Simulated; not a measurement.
Reactions of `O[CH2][Zn][F]`.

Computed with an electronic-structure code on PBE0-D4/def2-TZVP structures; ΔE is electronic, products minus reactants. CBS: MP2 limit from def2 TZ/QZ plus the TZ coupled-cluster correction, frozen cores. This one scheme is used for every species, atoms too. Functionals use def2-TZVPP. Open shells (•) are unrestricted, without spin–orbit coupling. Spin–orbit coupling would lower the free atoms: a little for C, F, O. For Se outer-core shells are correlated without core-valence functions, so the limit isn't a true one: a few kJ/mol of doubt a bond, and 10 to 20 or more in all where bonds break to atoms. Scalar relativity is left out up to krypton. One conformer a species, not always the lowest.

```csv
reaction,PBE-D4 (kcal/mol),CCSD(T)/CBS(def2) (kcal/mol)
`O[CH2][Zn][F]` → C• + F• + 3 H• + O• + Zn (atom),558.4,544.5
`O[CH2][Zn][F]` + H₂S → `O[CH2][Zn][SH]` + H–F,-2.8,-3.7
`O[CH2][Zn][F]` + H₂Se → `[F][Zn][CH2][SeH]` + H₂O,-14.3,-18.9
`O[CH2][Zn][F]` + H–F → `F[CH2][Zn][F]` + H₂O,-0.7,-0.9
```

Largest T1 diagnostic: 0.017, for Zn (atom).

Wall times of runs on species here (2 to 8 atoms): CCSD(T)/def2-TZVPP single point (4 runs), 0.25 to 1.4 s each on 2 threads; PBE0-D4/def2-TZVP relaxation (8 runs), 0.6 to 44 s each on 2 to 4 threads. They ran on various AMD EPYC and Arm Neoverse processors (where recorded). Some hosts were shared, and the program was a development build.
